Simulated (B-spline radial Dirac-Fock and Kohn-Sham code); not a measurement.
## Scattering functions of Ds⁷³⁺

System: darmstadtium as Ds⁷³⁺, configuration 1s2 2s2 2p6 3s2 3p6 3d10 4s2 4p6 4d1 (predicted ground configuration).

The run's input, task.json:

```json
{"items": [{
  "Z": 110,
  "q": 73,
  "cfg": [[1, 0, 2], [2, 0, 2], [2, 1, 6], [3, 0, 2], [3, 1, 6], [3, 2, 10], [4, 0, 2], [4, 1, 6], [4, 2, 1]],
  "A": 282,
  "rrms": 6.0522,
  "do": ["scatter"],
  "s": [0.0, 0.1, 0.11, 0.13, 0.15, 0.17, 0.2, 0.23, 0.27, 0.31, 0.36, 0.42, 0.48, 0.56, 0.64, 0.74, 0.86, 0.99, 1.15, 1.33, 1.54, 1.77, 2.05],
  "pz": [0, 0.1, 0.2, 0.3, 0.4, 0.5, 0.6, 0.8, 1.0, 1.2, 1.4, 1.6, 1.8, 2.0, 2.5, 3.0, 4.0, 5.0, 7.0, 10.0, 15.0, 20.0, 30.0, 40.0, 60.0, 100.0],
  "hv_scatter": [1000, 5000, 10000, 20000, 30000, 50000, 100000, 200000]
}]}
```

Launch: `python xray_run.py task.json out`

Level of theory: Dirac-Fock orbitals of the configuration average with a finite nucleus; a radial finite-basis atomic code. f₀ is the Fourier transform of the spherical electron density, S the Waller-Hartree incoherent function, and s = sin θ/λ.

```tsv
s (Å⁻¹)	f₀	S
0	37.000	0.000
0.1	36.939	0.060
0.11	36.926	0.073
0.13	36.897	0.101
0.15	36.863	0.134
0.17	36.825	0.172
0.2	36.758	0.238
0.23	36.680	0.314
0.27	36.561	0.430
0.31	36.423	0.563
0.36	36.225	0.752
0.42	35.953	1.011
0.48	35.643	1.302
0.56	35.174	1.734
0.64	34.648	2.210
0.74	33.916	2.856
0.86	32.945	3.686
0.99	31.800	4.629
1.15	30.299	5.817
1.33	28.543	7.151
1.54	26.485	8.668
1.77	24.309	10.258
2.05	21.872	12.074
```

f₀ starts at the number of electrons, 37. The sum of ⟨r²⟩ over the electrons is 0.8265 bohr².

Values without a named source are computed, but for edge energies of neutral atoms, which are taken from tables.
